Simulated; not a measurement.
Ionisation ladder of californium, from Cf LXVII to Cf LXXXVIII. Each ion is in the ground configuration listed by NIST, and IE = E(next ion) - E(this ion). All-electron calculation, scalar-relativistic Kohn-Sham, BLYP, spin-polarised, spherical densities, finite nucleus; open shells are filled with parallel spins first (spin-orbit coupling, left out, can overturn this in heavy ions); Fermi nuclear charge, rms radius 5.84 fm (estimated from 0.836 A^(1/3) + 0.57 fm). Program: a radial shooting solver on a logarithmic mesh with Libxc functionals.

[
 {"species": "Cf LXVII", "configuration": "[Ar] 3d10 4s2 4p2", "E (hartree)": "-29033.7706", "IE, Delta-SCF (eV)": "4785.7", "IE, NIST (eV)": "5100", "kind": "theory", "error (eV)": "-314.3"},
 {"species": "Cf LXVIII", "configuration": "[Ar] 3d10 4s2 4p1", "E (hartree)": "-28857.8986", "IE, Delta-SCF (eV)": "4866.1", "IE, NIST (eV)": "5190", "kind": "theory", "error (eV)": "-323.9"},
 {"species": "Cf LXIX", "configuration": "[Ar] 3d10 4s2", "E (hartree)": "-28679.0731", "IE, Delta-SCF (eV)": "5460.2", "IE, NIST (eV)": "5430", "kind": "theory", "error (eV)": "+30.2"},
 {"species": "Cf LXX", "configuration": "[Ar] 3d10 4s1", "E (hartree)": "-28478.4156", "IE, Delta-SCF (eV)": "5554.2", "IE, NIST (eV)": "5520", "kind": "theory", "error (eV)": "+34.2"},
 {"species": "Cf LXXI", "configuration": "[Ar] 3d10", "E (hartree)": "-28274.3018", "IE, Delta-SCF (eV)": "8836.5", "IE, NIST (eV)": "8730", "kind": "theory", "error (eV)": "+106.5"},
 {"species": "Cf LXXII", "configuration": "[Ar] 3d9", "E (hartree)": "-27949.5679", "IE, Delta-SCF (eV)": "9020.2", "IE, NIST (eV)": "8900", "kind": "theory", "error (eV)": "+120.2"},
 {"species": "Cf LXXIII", "configuration": "[Ar] 3d8", "E (hartree)": "-27618.0806", "IE, Delta-SCF (eV)": "9204.8", "IE, NIST (eV)": "9090", "kind": "theory", "error (eV)": "+114.8"},
 {"species": "Cf LXXIV", "configuration": "[Ar] 3d7", "E (hartree)": "-27279.8090", "IE, Delta-SCF (eV)": "9390.1", "IE, NIST (eV)": "9290", "kind": "theory", "error (eV)": "+100.1"},
 {"species": "Cf LXXV", "configuration": "[Ar] 3d6", "E (hartree)": "-26934.7289", "IE, Delta-SCF (eV)": "9575.8", "IE, NIST (eV)": "9480", "kind": "theory", "error (eV)": "+95.8"},
 {"species": "Cf LXXVI", "configuration": "[Ar] 3d5", "E (hartree)": "-26582.8253", "IE, Delta-SCF (eV)": "9814.7", "IE, NIST (eV)": "9660", "kind": "theory", "error (eV)": "+154.7"},
 {"species": "Cf LXXVII", "configuration": "[Ar] 3d4", "E (hartree)": "-26222.1423", "IE, Delta-SCF (eV)": "10006.7", "IE, NIST (eV)": "10140", "kind": "theory", "error (eV)": "-133.3"},
 {"species": "Cf LXXVIII", "configuration": "[Ar] 3d3", "E (hartree)": "-25854.4018", "IE, Delta-SCF (eV)": "10199.6", "IE, NIST (eV)": "10330", "kind": "theory", "error (eV)": "-130.4"},
 {"species": "Cf LXXIX", "configuration": "[Ar] 3d2", "E (hartree)": "-25479.5746", "IE, Delta-SCF (eV)": "10393.0", "IE, NIST (eV)": "10550", "kind": "theory", "error (eV)": "-157.0"},
 {"species": "Cf LXXX", "configuration": "[Ar] 3d1", "E (hartree)": "-25097.6391", "IE, Delta-SCF (eV)": "10586.7", "IE, NIST (eV)": "10740", "kind": "theory", "error (eV)": "-153.3"},
 {"species": "Cf LXXXI", "configuration": "[Ar]", "E (hartree)": "-24708.5843", "IE, Delta-SCF (eV)": "11663.5", "IE, NIST (eV)": "11300", "kind": "theory", "error (eV)": "+363.5"},
 {"species": "Cf LXXXII", "configuration": "[Ne] 3s2 3p5", "E (hartree)": "-24279.9578", "IE, Delta-SCF (eV)": "11835.3", "IE, NIST (eV)": "11470", "kind": "theory", "error (eV)": "+365.3"},
 {"species": "Cf LXXXIII", "configuration": "[Ne] 3s2 3p4", "E (hartree)": "-23845.0193", "IE, Delta-SCF (eV)": "12004.4", "IE, NIST (eV)": "11650", "kind": "theory", "error (eV)": "+354.4"},
 {"species": "Cf LXXXIV", "configuration": "[Ne] 3s2 3p3", "E (hartree)": "-23403.8667", "IE, Delta-SCF (eV)": "12226.8", "IE, NIST (eV)": "11820", "kind": "theory", "error (eV)": "+406.8"},
 {"species": "Cf LXXXV", "configuration": "[Ne] 3s2 3p2", "E (hartree)": "-22954.5418", "IE, Delta-SCF (eV)": "12402.0", "IE, NIST (eV)": "13450", "kind": "theory", "error (eV)": "-1048.0"},
 {"species": "Cf LXXXVI", "configuration": "[Ne] 3s2 3p1", "E (hartree)": "-22498.7783", "IE, Delta-SCF (eV)": "12574.0", "IE, NIST (eV)": "13660", "kind": "theory", "error (eV)": "-1086.0"},
 {"species": "Cf LXXXVII", "configuration": "[Ne] 3s2", "E (hartree)": "-22036.6909", "IE, Delta-SCF (eV)": "14139.9", "IE, NIST (eV)": "14080", "kind": "theory", "error (eV)": "+59.9"},
 {"species": "Cf LXXXVIII", "configuration": "[Ne] 3s1", "E (hartree)": "-21517.0581", "IE, Delta-SCF (eV)": "14337.0", "IE, NIST (eV)": "14280", "kind": "theory", "error (eV)": "+57.0"}
]

Reference values: NIST Atomic Spectra Database (exp. = measured, semi-emp. = semi-empirical, theory = theoretical value adopted there). The ionisation energy per charge of the ion left behind rises most, in proportion, at Cf LXXI ([Ar] 3d10), from 79.346 to 124.46 eV. Open shells are spherical and high-spin; term and fine-structure splittings are not resolved. Spin-orbit splitting is averaged out at the scalar-relativistic level.

Run times: 23 timed runs behind this took 0.09 to 0.16 s of wall time each (median 0.13 s), on one thread (processor not recorded).
